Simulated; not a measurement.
Reaction (ligand exchange at the Si–C bond): `FC[SiH2]F` + `NBO` → `NBO[SiH2]F` + `CF`

Calculated with an electronic-structure code (gas phase, PBE0-D4/def2-TZVP geometries, no zero-point term in ΔE). CBS: MP2 limit from def2 TZ/QZ plus the TZ coupled-cluster correction, frozen cores. This one scheme is used for every species. DFT in def2-TZVPP. B3LYP here is the variant with VWN-RPA as its local correlation; programs differ in this. Each species was taken in one conformer, which may not be the lowest.

```tsv
level	ΔE (kJ/mol)
PBE-D4	-118.1
r2SCAN-D4	-131.8
B3LYP	-132.9
HF/def2-TZVPP	-153.3
```

Task: What does CCSD(T)/CBS give? (Best estimate.)

Result: Computed: -136.3 kJ/mol. The listed levels differ from it by 18.2, 4.5, 3.4, -17.0 kJ/mol.

Largest T1 diagnostic among the species: 0.012.

From PBE to PBE0 (25 % exact exchange), in def2-TZVPP and without D4, ΔE moves by −7.5 kJ/mol. In def2-TZVPP, CCSD(T) changes the Hartree–Fock value by +16.2 kJ/mol (the triples alone add +1.8 kJ/mol) and MP2 changes it by +13.0 kJ/mol.

CCSD(T)/CBS has its own doubt, a few kJ/mol and more with outer-core shells, so smaller differences from it don't rank the levels.

Wall-clock times of runs on species here (5 to 10 atoms): PBE-D4/def2-TZVPP single point (4 runs), 0.7 to 2.6 s each on 2 to 4 threads; PBE0-D4/def2-TZVP vibrational analysis (3 runs), 7.5 s to 1.7 min each on 2 threads. The processor was Arm Neoverse V1 (where recorded). Some hosts were shared with other jobs. The program was a development build.
